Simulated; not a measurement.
Problem. Species: Pa3+. Configuration: [Rn] 5f2. Calculated with a radial shooting solver on a logarithmic mesh with Libxc functionals: scalar-relativistic Kohn-Sham, SOGGA, spin-polarised, spherical densities, finite nucleus; open shells are filled with parallel spins first (spin-orbit coupling, left out, can overturn this in heavy ions); Fermi nuclear charge, rms radius 5.6995 fm. Some entries of the table are withheld. Estimate them.

orbital,occ.,eigenvalue (hartree),<1/r> (bohr^-1)
1s down,1,-4148.045,120.2
1s up,1,-4148.045,120.2
2s up,1,-773.1082,28.32
2s down,1,-773.1081,28.32
2p up,3,-645.3589,23.81
2p down,3,-645.3588,23.81
3s up,1,-195.0551,10.45
3s down,1,-195.0493,10.45
3p up,3,-159.4691,9.180
3p down,3,-159.4631,9.180
3d up,5,-127.9420,8.529
3d down,5,-127.9374,8.529
4s up,1,-49.92014,4.558
4s down,1,-49.91608,4.558
4p up,3,-38.28181,4.022
4p down,3,-38.27831,4.022
4d up,5,-26.35250,3.633
4d down,5,-26.34872,3.633
4f up,7,-13.63982,3.287
4f down,7,-13.63401,3.287
5s up,1,-11.63330,2.044
5s down,1,-11.61296,2.046
5p up,3,-8.06127,1.765
5p down,3,-8.03364,1.768
5d up,5,-4.25207,1.456
5d down,5,-4.21573,1.459
6s up,1,-2.51025,0.8753
6s down,1,-2.46748,0.8727
6p up,3,-1.64092,0.7084
6p down,3,-1.60553,0.7040
5f up,2,-0.90797,0.8929
5f down,0,-0.86750,0.8875
6d up,0,-0.81063,0.4903
6d down,0,-0.78857,0.4840
7s up,0,(1),(2)
7s down,0,(3),(4)
7p up,0,-0.57534,0.3111

Solution. 
(1) 7s up eigenvalue (hartree): -0.78544
(2) 7s up <1/r> (bohr^-1): 0.3824
(3) 7s down eigenvalue (hartree): -0.77005
(4) 7s down <1/r> (bohr^-1): 0.3800

Time and hardware: the calculation behind this took 0.4 s on one thread (processor not recorded).
